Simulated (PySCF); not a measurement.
**Trend along the halogens: MSi molecules**

PBE0 with double-zeta basis sets in PySCF, for the lowest determinant that a PBE0 search found; no spin–orbit coupling. De refers to high-spin ground-configuration atoms. A positive dipole means M(−)Si(+).

| M | basis | state (unpaired electrons) | Re (Å) | ωe (cm⁻¹) | De (eV) | μ (D) |
| --- | --- | --- | --- | --- | --- | --- |
| Cl | def2-SVPD | doublet (π ↑) | 2.101 | 518 | 4.36 | 1.05 |
| Br | pcseg-1 | doublet (π ↑) | 2.255 | 416 | 3.80 | 0.94 |
| I | x2c-SVPall | doublet (π ↑) | 2.451 | 366 | 3.30 | 0.52 |
| At | cc-pV(D+d)Z/cc-pVDZ-PP | doublet (π ↑) | 2.551 | 333 | 3.01 | 0.40 |

(1) By what factor does the well depth vary along the series?

The rows differ in basis set, which adds steps of its own.

Relativity is treated differently too: Cl no relativity; Br no relativity; I spin-free X2C; At scalar-relativistic core potentials.

Down a group bonds as a rule get longer and wavenumbers fall, partly through the reduced mass; this series shows no clear exception.

Spin–orbit coupling is left out, which matters for elements this heavy, above all for dissociation energies. States were picked by a PBE0 search and need not be the measured ground states.

Answers

(1) At PBE0 it runs from 3.01 eV (SiAt) to 4.36 eV (SiCl), a factor of 1.45.
